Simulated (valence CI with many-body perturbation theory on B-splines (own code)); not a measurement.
**Energy levels of Hs²⁵⁺**

Computed by configuration interaction combined with many-body perturbation theory (CI+MBPT): five valence electrons over a frozen Dirac-Fock core [Xe] 4f14 5d10, a basis of 7 s, 7 p, 7 d, 7 f, 4 g, 2 h functions for each j, with the one-electron correlation potential Σ1, the two-electron term Σ2, the three-electron term Σ3, Breit, model QED; selected CI, second order for the rest, scaled by the run's own slope (own B-spline code, finite nucleus).

No measured levels were compared; by estimate terms of the open shell hold to a few per cent of their energy, and close levels can change places; configurations with another count of f electrons can be misplaced by thousands of cm⁻¹. Among the levels kept, up to 1100 cm⁻¹ of a level comes from second order outside the variational space, and about a tenth of that is noise between levels of different J, which matters for small intervals. The start configuration was taken from a lighter ion of the sequence.

Levels 1 to 45 of 208, with energies above the lowest level, (5f5/2^3 6s^2) J=9/2. "Leading %" is the weight of the configuration and term that name the level; weights of strongly mixed levels are sums over their largest components and can fall short. In the jj column 3d3/2^4 stands for four electrons in 3d with j = 3/2.

| No. | Configuration | Term | J | E (eV) | Leading % | g | Second component | Leading jj |
| --- | --- | --- | --- | --- | --- | --- | --- | --- |
| 1 | 5f³6s² | ⁴I° | 9/2 | 0.000 | 64 | 0.803 | 29 % 5f³6s² ²H° | 5f5/2^3 6s^2 (95 %) |
| 2 | 5f³6s² | ²D° | 3/2 | 2.874 | 40 | 0.782 | 37 % 5f³6s² ⁴F° | 5f5/2^3 6s^2 (95 %) |
| 3 | 5f⁴6s | ⁶I | 7/2 | 4.630 | 58 | 0.565 | 32 % 5f⁴6s ⁴H | 5f5/2^4 6s (82 %) |
| 4 | 5f³6s² | ⁴G° | 5/2 | 4.703 | 46 | 0.786 | 30 % 5f³6s² ²F° | 5f5/2^3 6s^2 (90 %) |
| 5 | 5f³6s² | ⁴I° | 11/2 | 5.446 | 88 | 0.977 | 10 % 5f³6s² ²H° | 5f5/2^2 5f7/2 6s^2 (97 %) |
| 6 | 5f⁴6s | ⁶I | 9/2 | 6.158 | 38 | 0.914 | 23 % 5f⁴6s ⁴H | 5f5/2^4 6s (78 %) |
| 7 | 5f³6s² | ²G° | 9/2 | 7.155 | 35 | 1.004 | 26 % 5f³6s² ⁴I° | 5f5/2^2 5f7/2 6s^2 (94 %) |
| 8 | 5f⁴6s | ⁴F | 3/2 | 7.562 | 40 | 0.580 | 20 % 5f⁴6s ⁶G | 5f5/2^4 6s (91 %) |
| 9 | 5f³6s² | ⁴I° | 13/2 | 8.030 | 46 | 1.023 | 45 % 5f³6s² ²K° | 5f5/2^2 5f7/2 6s^2 (86 %) |
| 10 | 5f³6s² | ⁴F° | 5/2 | 8.068 | 65 | 0.985 | 17 % 5f³6s² ²D° | 5f5/2^2 5f7/2 6s^2 (96 %) |
| 11 | 5f⁴6s | ⁴F | 5/2 | 8.081 | 23 | 1.173 | 18 % 5f⁴6s ⁴D | 5f5/2^4 6s (88 %) |
| 12 | 5f³6s² | ⁴S° | 3/2 | 8.110 | 39 | 1.315 | 29 % 5f³6s² ⁴F° | 5f5/2^2 5f7/2 6s^2 (96 %) |
| 13 | 5f³6s² | ²G° | 7/2 | 8.368 | 50 | 0.999 | 25 % 5f³6s² ⁴F° | 5f5/2^2 5f7/2 6s^2 (97 %) |
| 14 | 5f³6s² | ⁴G° | 7/2 | 9.463 | 58 | 1.069 | 24 % 5f³6s² ⁴F° | 5f5/2^2 5f7/2 6s^2 (92 %) |
| 15 | 5f³6s² | ²K° | 15/2 | 9.566 | 42 | 1.044 | 36 % 5f³6s² ²L° | 5f5/2^2 5f7/2 6s^2 (88 %) |
| 16 | 5f⁴6s | ⁶I | 11/2 | 9.807 | 69 | 1.040 | 15 % 5f⁴6s ⁴H | 5f5/2^3 5f7/2 6s (84 %) |
| 17 | 5f⁴6s | ⁶I | 9/2 | 10.302 | 44 | 0.942 | 14 % 5f⁴6s ²H | 5f5/2^3 5f7/2 6s (70 %) |
| 18 | 5f³6s² | ⁴D° | 5/2 | 10.495 | 39 | 1.118 | 32 % 5f³6s² ²D° | 5f5/2^2 5f7/2 6s^2 (94 %) |
| 19 | 5f³6s² | ⁴D° | 1/2 | 10.504 | 60 | 0.251 | 38 % 5f³6s² ²P° | 5f5/2^2 5f7/2 6s^2 (97 %) |
| 20 | 5f³6s² | ⁴D° | 3/2 | 10.518 | 44 | 1.062 | 33 % 5f³6s² ²D° | 5f5/2^2 5f7/2 6s^2 (91 %) |
| 21 | 5f³6s² | ²H° | 11/2 | 10.684 | 40 | 1.052 | 39 % 5f³6s² ²I° | 5f5/2^2 5f7/2 6s^2 (92 %) |
| 22 | 5f⁴6s | ⁶F | 1/2 | 10.870 | 70 | -0.429 | 26 % 5f⁴6s ⁴D | 5f5/2^3 5f7/2 6s (94 %) |
| 23 | 5f⁴6s | ⁴G | 7/2 | 11.285 | 28 | 0.963 | 19 % 5f⁴6s ⁶I | 5f5/2^3 5f7/2 6s (83 %) |
| 24 | 5f³6s² | ²H° | 9/2 | 11.446 | 30 | 1.105 | 27 % 5f³6s² ⁴G° | 5f5/2^2 5f7/2 6s^2 (76 %) |
| 25 | 5f⁴6s | ⁶F | 3/2 | 11.532 | 39 | 0.732 | 28 % 5f⁴6s ⁶G | 5f5/2^3 5f7/2 6s (92 %) |
| 26 | 5f⁴6s | ⁶I | 13/2 | 11.605 | 47 | 1.066 | 28 % 5f⁴6s ⁴K | 5f5/2^3 5f7/2 6s (75 %) |
| 27 | 5f⁴6s | ⁶G | 5/2 | 11.891 | 43 | 0.903 | 24 % 5f⁴6s ⁴G | 5f5/2^3 5f7/2 6s (94 %) |
| 28 | 5f³6s² | ⁴I° | 13/2 | 12.421 | 53 | 1.031 | 41 % 5f³6s² ²K° | 5f5/2 5f7/2^2 6s^2 (87 %) |
| 29 | 5f⁴6s | ⁴K | 15/2 | 12.446 | 33 | 1.069 | 22 % 5f⁴6s ⁶I | 5f5/2^3 5f7/2 6s (84 %) |
| 30 | 5f⁴6s | ⁴I | 9/2 | 12.455 | 43 | 1.009 | 14 % 5f⁴6s ⁴G | 5f5/2^3 5f7/2 6s (96 %) |
| 31 | 5f⁴6s | ⁶F | 7/2 | 12.464 | 38 | 1.280 | 22 % 5f⁴6s ⁴F | 5f5/2^3 5f7/2 6s (88 %) |
| 32 | 5f⁴6s | ⁴P | 1/2 | 12.566 | 44 | 2.644 | 38 % 5f⁴6s ⁶D | 5f5/2^4 6s (83 %) |
| 33 | 5f⁴6s | ⁶S | 5/2 | 12.720 | 30 | 1.516 | 27 % 5f⁴6s ⁴P | 5f5/2^3 5f7/2 6s (87 %) |
| 34 | 5f⁴6s | ⁴K | 11/2 | 12.858 | 48 | 0.900 | 28 % 5f⁴6s ⁴I | 5f5/2^3 5f7/2 6s (91 %) |
| 35 | 5f⁴6s | ⁴K | 17/2 | 13.248 | 30 | 1.104 | 21 % 5f⁴6s ²L | 5f5/2^3 5f7/2 6s (86 %) |
| 36 | 5f⁴6s | ⁴L | 13/2 | 13.642 | 42 | 0.928 | 17 % 5f⁴6s ²K | 5f5/2^3 5f7/2 6s (85 %) |
| 37 | 5f⁴6s | ²G | 7/2 | 13.796 | 32 | 0.964 | 20 % 5f⁴6s ⁶G | 5f5/2^3 5f7/2 6s (80 %) |
| 38 | 5f³6s² | ²H° | 9/2 | 13.844 | 40 | 1.074 | 27 % 5f³6s² ⁴F° | 5f5/2 5f7/2^2 6s^2 (94 %) |
| 39 | 5f⁴6s | ⁴F | 3/2 | 13.941 | 34 | 0.588 | 33 % 5f⁴6s ²D | 5f5/2^3 5f7/2 6s (90 %) |
| 40 | 5f⁴6s | ⁴M | 15/2 | 13.966 | 37 | 0.952 | 30 % 5f⁴6s ²L | 5f5/2^3 5f7/2 6s (92 %) |
| 41 | 5f³6s² | ⁴F° | 7/2 | 14.180 | 46 | 1.075 | 41 % 5f³6s² ²G° | 5f5/2 5f7/2^2 6s^2 (93 %) |
| 42 | 5f³6s² | ⁴I° | 15/2 | 14.205 | 51 | 1.076 | 45 % 5f³6s² ²L° | 5f5/2 5f7/2^2 6s^2 (77 %) |
| 43 | 5f⁴6s | ⁴G | 5/2 | 14.302 | 40 | 0.910 | 15 % 5f⁴6s ⁴F | 5f5/2^3 5f7/2 6s (89 %) |
| 44 | 5f⁴6s | ⁴G | 11/2 | 14.402 | 28 | 1.186 | 16 % 5f⁴6s ⁶F | 5f5/2^3 5f7/2 6s (76 %) |
| 45 | 5f³6s² | ²H° | 11/2 | 14.450 | 67 | 1.086 | 13 % 5f³6s² ⁴G° | 5f5/2 5f7/2^2 6s^2 (90 %) |

Where two levels of one J and parity lie close, their mixing, g and order are uncertain.

The ionisation energy to 5f³6s ⁵I°4 of the next ion comes out as 631.9 eV. All 208 levels together are meant to be complete up to 27.882 eV.

Cost: the calculation behind this took 29 min of wall time on one thread of Intel Xeon at 2.3 GHz. The host was shared with other jobs.
